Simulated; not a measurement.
AlH6NSSi2 (`[SiH3][SiH]1[NH][AlH][S]1`). Charge 0, multiplicity 1.

```xyz
11

Si    0.2548   -1.9276    0.6683
Si    0.6172    0.3632    0.3514
N     0.1734    0.9531   -1.2195
Al   -1.1463    2.0193   -0.6769
S    -0.8512    1.5220    1.4337
H     0.4839   -2.3057    2.0893
H    -1.1464   -2.2611    0.2943
H     1.1760   -2.7332   -0.1836
H     1.9984    0.7381    0.7705
H     0.5949    0.6779   -2.0900
H    -2.1546    2.9539   -1.4375
```

**Question.** What are the harmonic wavenumbers in cm⁻¹ at PBE0-D4/def2-TZVP (finite differences of forces, unscaled)? (Estimate.)

**Answer.** The calculation gave: 85, 99, 117, 220, 354, 413, 432, 464, 470, 488, 516, 522, 589, 700, 778, 804, 855, 887, 933, 936, 981, 1982, 2181, 2202, 2217, 2224, 3669.

**Question.** Is this a minimum?

**Answer.** Yes, all 27 modes are real.

**Question.** Give the ideal-gas thermochemistry at 298.15 K and 1 bar (rigid rotor, harmonic oscillator; point group C1, symmetry number 1).

**Answer.** Zero-point energy 156.2 kJ/mol; H(298) − E = 180.6 kJ/mol; entropy 375.5 J/(mol·K), of which translation 170.1, rotation 119.4, vibration 86.1; G(298) − E = 68.7 kJ/mol. Modes under 100 cm⁻¹ are hindered rotations or soft bends, so the harmonic entropy is rough.

**Question.** And at 400, 500, 600, 800 and 1000 K?

**Answer.** 
```tsv
T (K)	H − E (kJ/mol)	S (J/mol/K)	G − E (kJ/mol)
400	195.5	418.4	28.2
500	212.2	455.5	-15.5
600	230.3	488.5	-62.8
800	269.7	545.0	-166.3
1000	312.1	592.2	-280.1
```

**Question.** Rotational constants (cm⁻¹)?

**Answer.** 0.1158, 0.04444, 0.03714.

Wall times of runs on this molecule (11 atoms): PBE0-D4/def2-TZVP relaxation, 39 s; PBE0-D4/def2-TZVP vibrational analysis, 2.4 min. They ran on 4 threads of Intel Xeon Platinum 8581C. The hosts were shared, and the program was a development build.
